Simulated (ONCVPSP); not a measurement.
Th (Z = 90): ONCV pseudisation with PBE, scalar-relativistic reference atom.

ONCVPSP 4.0.1 was run on this input:

```
# ATOM AND REFERENCE CONFIGURATION
# atsym  z   nc   nv     iexc    psfile
  Th 90.00   13    3        4      upf
#
#   n    l    f
    1    0    2.00
    2    0    2.00
    2    1    6.00
    3    0    2.00
    3    1    6.00
    3    2   10.00
    4    0    2.00
    4    1    6.00
    4    2   10.00
    4    3   14.00
    5    0    2.00
    5    1    6.00
    5    2   10.00
    6    0    2.00
    6    1    6.00
    6    2    2.00
#
# PSEUDOPOTENTIAL AND OPTIMIZATION
# lmax
    3
#
#   l,   rc,      ep,       ncon, nbas, qcut
    0    2.55    0.00    3    8    5.40
    1    2.05    0.00    4    9    3.30
    2    4.00    0.00    4    8    4.30
    3    3.45    0.08    4    7    2.90
#
# LOCAL POTENTIAL
# lloc, lpopt,  rc(5),   dvloc0
    4    5    1.80    6.00
#
# VANDERBILT-KLEINMAN-BYLANDER PROJECTORs
# l, nproj, debl
    0    1    2.00
    1    2    3.90
    2    2    1.10
    3    2    2.80
#
# MODEL CORE CHARGE
# icmod, fcfact, rcfact
    3    2.25    1.40
#
# LOG DERIVATIVE ANALYSIS
# epsh1, epsh2, depsh
   -4.00    5.00    0.02
#
# OUTPUT GRID
# rlmax, drl
    6.00    0.01
#
# TEST CONFIGURATIONS
# ncnf
    4
# nvcnf
#   n    l    f
    4
    6    0    2.00
    6    1    6.00
    6    2    2.00
    7    0    2.00
#
    4
    6    0    2.00
    6    1    6.00
    6    2    2.00
    7    0    1.00
#
    3
    6    0    2.00
    6    1    6.00
    6    2    1.00
#
    4
    6    0    1.00
    6    1    6.00
    6    2    2.00
    7    0    2.00
#
```

Command:

```bash
oncvpsp.x < Th.dat > Th.out
```

Output (shortened: citation, most of the input echo, consistency checks and plot data are left out):

```
ONCVPSP  (Optimized Norm-Conservinng Vanderbilt PSeudopotential)
scalar-relativistic version 4.0.1

#   n    l    f        energy (Ha)
    1    0    2.00    -4.0452537E+03
    2    0    2.00    -7.5050681E+02
    2    1    6.00    -6.2779099E+02
    3    0    2.00    -1.8846019E+02
    3    1    6.00    -1.5421563E+02
    3    2   10.00    -1.2359225E+02
    4    0    2.00    -4.7744436E+01
    4    1    6.00    -3.6553939E+01
    4    2   10.00    -2.4977827E+01
    4    3   14.00    -1.2584491E+01
    5    0    2.00    -1.0888239E+01
    5    1    6.00    -7.4811693E+00
    5    2   10.00    -3.8173962E+00
    6    0    2.00    -2.1607522E+00
    6    1    6.00    -1.3289091E+00
    6    2    2.00    -5.4738797E-01

Reference configufation results
  iterations    21
  all-electron total energy (Ha)   -2.64469116D+04

Begin loop to  construct optimized pseudo wave functions
and semi-local pseudopoentials for all angular momenta

Calculating optimized projector #   1

 for l=   0

    Fraction of norm inside rc  0.968879
    Optimizing pswf for qcut=   5.40 a_B^-1,  ecut=  14.57 Ha
    Residual kinetic energy error=  1.40D-07 Ha

    Energy error per electron        Cutoff
         Ha          eV             Ha
         0.01000     0.27211        6.62
         0.00100     0.02721        8.93
         0.00010     0.00272       10.78
         0.00001     0.00027       12.26

   Wellstate for l =  1  n =  9
     eigenvalue =   2.5711
     asymptotic potential =   3.0711
     half-point radius =  3.9815

Calculating optimized projector #   1

 for l=   1

    Fraction of norm inside rc  0.657405
    Optimizing pswf for qcut=   3.31 a_B^-1,  ecut=   5.47 Ha
    Residual kinetic energy error=  8.88D-03 Ha

    Energy error per electron        Cutoff
         Ha          eV             Ha
         0.01000     0.27211        4.45
         0.00100     0.02721       49.48
         0.00010     0.00272       65.28
         0.00001     0.00027       84.45

Calculating optimized projector #   2

 for l=   1

    Fraction of norm inside rc  0.065185
    Optimizing pswf for qcut=   3.31 a_B^-1,  ecut=   5.47 Ha
    Residual kinetic energy error=  2.87D-02 Ha

    Energy error per electron        Cutoff
         Ha          eV             Ha
         0.01000     0.27211        8.81
         0.00100     0.02721       30.68
         0.00010     0.00272       75.16
         0.00001     0.00027       84.99

   Wellstate for l =  2  n =  9
     eigenvalue =   0.5526
     asymptotic potential =   1.0526
     half-point radius =  8.9648

Calculating optimized projector #   1

 for l=   2

    Fraction of norm inside rc  0.890502
    Optimizing pswf for qcut=   4.30 a_B^-1,  ecut=   9.26 Ha
    Residual kinetic energy error=  3.80D-09 Ha

    Energy error per electron        Cutoff
         Ha          eV             Ha
         0.01000     0.27211        3.43
         0.00100     0.02721        4.74
         0.00010     0.00272        5.88
         0.00001     0.00027        6.78

Calculating optimized projector #   2

 for l=   2

    Fraction of norm inside rc  0.188938
    Optimizing pswf for qcut=   4.30 a_B^-1,  ecut=   9.26 Ha
    Residual kinetic energy error=  3.05D-09 Ha

    Energy error per electron        Cutoff
         Ha          eV             Ha
         0.01000     0.27211        3.64
         0.00100     0.02721        4.91
         0.00010     0.00272        6.05
         0.00001     0.00027        6.89

WARNING wellstate: localized bound state found for n= 5 l= 3
WARNING this state with energy -0.61085443
WARNING will be used for the first projector

   Wellstate for l =  3  n =  9
     eigenvalue =   2.1891
     asymptotic potential =   2.6891
     half-point radius =  5.8758

Calculating optimized projector #   1

 for l=   3

    Fraction of norm inside rc  0.979377
    Optimizing pswf for qcut=   2.90 a_B^-1,  ecut=   4.20 Ha
    Residual kinetic energy error=  2.48D-01 Ha

    Energy error per electron        Cutoff
         Ha          eV             Ha
         0.01000     0.27211       15.52
         0.00100     0.02721       18.05
         0.00010     0.00272       24.72
         0.00001     0.00027       39.97

Calculating optimized projector #   2

 for l=   3

    Fraction of norm inside rc  0.192745
    Optimizing pswf for qcut=   2.90 a_B^-1,  ecut=   4.20 Ha
    Residual kinetic energy error=  3.17D-01 Ha

    Energy error per electron        Cutoff
         Ha          eV             Ha
         0.01000     0.27211       21.37
         0.00100     0.02721       24.33
         0.00010     0.00272       35.62
         0.00001     0.00027       54.90

Construct Vanderbilt / Kleinmman-Bylander projectors

B matrix Hermiticity error, ll=   1
   1   2    3.4294E-04

  Orthonormal projector coefficients -3.7673E+02  2.4145E+00

B matrix Hermiticity error, ll=   2
   1   2    4.5436E-05

  Orthonormal projector coefficients  7.9086E-01  2.9687E-01

B matrix Hermiticity error, ll=   3
   1   2   -2.3735E-04

  Orthonormal projector coefficients  1.4609E+01 -1.9647E+00

Model core correction analysis
  based on d2Exc/dn_idn_j

d2excae - all-electron derivatives

   -2.441738D-02   -1.954964D-02   -7.316994D-03
   -1.954962D-02   -2.111222D-02   -1.356141D-02
   -7.316417D-03   -1.356072D-02   -2.173306D-02

d2excps - pseudofunction derivatives with no core correction

   -3.764415D-02   -2.513475D-02   -9.419149D-03
   -2.513644D-02   -2.340185D-02   -1.439136D-02
   -9.419024D-03   -1.439064D-02   -2.158534D-02

rms 2nd derivative error    5.300266E-03

rmatch, rhocmatch    1.3581    2.7522

Teter function model core charge with specified parameters

d2excps - pseudofunction derivatives with core correction

   -2.676104D-02   -2.005465D-02   -8.354552D-03
   -2.005483D-02   -2.055911D-02   -1.374564D-02
   -8.354086D-03   -1.374500D-02   -2.136225D-02

rms 2nd derivative error    9.813622E-04

Pseudoatom total energy  -35.477484

Diagnostic tests using Vanderbilt-Kleinman-Bylander pseudopotentials
  1 or more projectors used as specified by nproj input data

   l    rcore       rmatch      e in        delta e   norm test  slope test

   0   2.5605040   2.6382465  -2.1607522   0.0000016   1.0000070   0.9999995

   1   2.0521078   2.1144143  -1.3289091  -0.0000049   1.0000706   1.0000856
   1   2.0521078   2.1144143   2.5710909   0.0001106   1.0012538   1.0012538

   2   4.0102737   4.1320343  -0.5473880  -0.0000001   1.0000333   1.0000367
   2   4.0102737   4.1320343   0.5526120   0.0000034   1.0000677   1.0000677

   3   3.4532220   3.5580693  -0.6108544  -0.0000011   0.9993743   0.9993767
run_diag: lschvkbbe ERROR   2   6   3  60  2.18914557E+00  2.45806012E+00
   3   3.4532220   3.5580693   2.1891456   0.2689146   3.8660884   1.3366767

 Testing for bound ghosts
   n   l    E NL Schr. Eq   E Basis Diag.   E Cutoff

   1   0       -2.160751       -2.160680     29.17

       1                     -346.817278     93.80  WARNING - GHOST(-)
   2   1       -1.328914       -1.328862     93.80

   3   2       -0.547388       -0.547303     21.52

   4   3       -0.610856       -0.610767     25.01

 Testing for highly-localized positive-energy ghosts
       l    <radius>/rc     E Basis Diag.   E Cutoff

       1        0.802759       10.741152     93.80  WARNING - GHOST(+)

       1        0.973408       43.343604     93.80  WARNING - GHOST(+)

       3        0.775972       11.924460     25.01  WARNING - GHOST(+)

       3        0.693203       29.164980     25.01  WARNING - GHOST(+)

Test configuration 0

   n   l     f        eae           eps        diff
   1   0  2.0000-4045.25366656
   2   0  2.0000 -750.50681002
   2   1  6.0000 -627.79098846
   3   0  2.0000 -188.46018540
   3   1  6.0000 -154.21563114
   3   2 10.0000 -123.59225169
   4   0  2.0000  -47.74443584
   4   1  6.0000  -36.55393882
   4   2 10.0000  -24.97782733
   4   3 14.0000  -12.58449055
   5   0  2.0000  -10.88823896
   5   1  6.0000   -7.48116931
   5   2 10.0000   -3.81739621
   6   0  2.0000   -2.16075220   -2.16075055    1.65D-06
   6   1  6.0000   -1.32890912   -1.32891404   -4.92D-06
   6   2  2.0000   -0.54738797   -0.54738809   -1.20D-07

    Total energies and differences
      AE_ref= -2.64469116D+04  AE_tst= -2.64469116D+04  dif=  0.00D+00
      PS_ref= -3.54774837D+01  PS_tst= -3.54774837D+01  dif= -7.11D-14
      PSP excitation error=  7.11D-14

Test configuration 1

psatom: WARNING lschvkbb convergence error n,l,iter=   2   0   2
ea(ii),et,emin,emax -5.510260E-01 -6.061286E-01 -6.061286E-01 -6.061286E-01
run_config: WARNING for fully non-local PS atom, stg. 2
 WARNING no output for configuration 2

Test configuration 2

psatom: WARNING lschvkbb convergence error n,l,iter=   2   0   2
ea(ii),et,emin,emax -5.510260E-01 -6.061286E-01 -6.061286E-01 -6.061286E-01
run_config: WARNING for fully non-local PS atom, stg. 2
 WARNING no output for configuration 3

Test configuration 3

   n   l     f        eae           eps        diff
   1   0  2.0000-4045.61028006
   2   0  2.0000 -750.86517096
   2   1  6.0000 -628.14930895
   3   0  2.0000 -188.81771524
   3   1  6.0000 -154.57312420
   3   2 10.0000 -123.94999078
   4   0  2.0000  -48.10096876
   4   1  6.0000  -36.91035753
   4   2 10.0000  -25.33421126
   4   3 14.0000  -12.94081823
   5   0  2.0000  -11.24251011
   5   1  6.0000   -7.83476272
   5   2 10.0000   -4.17006466
   6   0  2.0000   -2.50558719   -2.50462778    9.59D-04
   6   1  6.0000   -1.66203459   -1.66215247   -1.18D-04
   6   2  1.0000   -0.84059150   -0.84140079   -8.09D-04

    Total energies and differences
      AE_ref= -2.64469116D+04  AE_tst= -2.64462200D+04  dif=  6.92D-01
      PS_ref= -3.54774837D+01  PS_tst= -3.47855287D+01  dif=  6.92D-01
      PSP excitation error= -3.92D-04

Test configuration 4

psatom: WARNING lschvkbb convergence error n,l,iter=   2   0   2
ea(ii),et,emin,emax -8.343716E-01 -9.178087E-01 -9.178087E-01 -9.178087E-01
run_config: WARNING for fully non-local PS atom, stg. 2
 WARNING no output for configuration 5
```

Note: ghosts flagged at negative energy: p at -9437.4 eV; GHOST(+) flagged for p at 292.3 eV, f at 324.5 eV. A true bound ghost makes a file unfit for plane-wave use.

The run took about 4.5 s on one core of a shared server CPU.
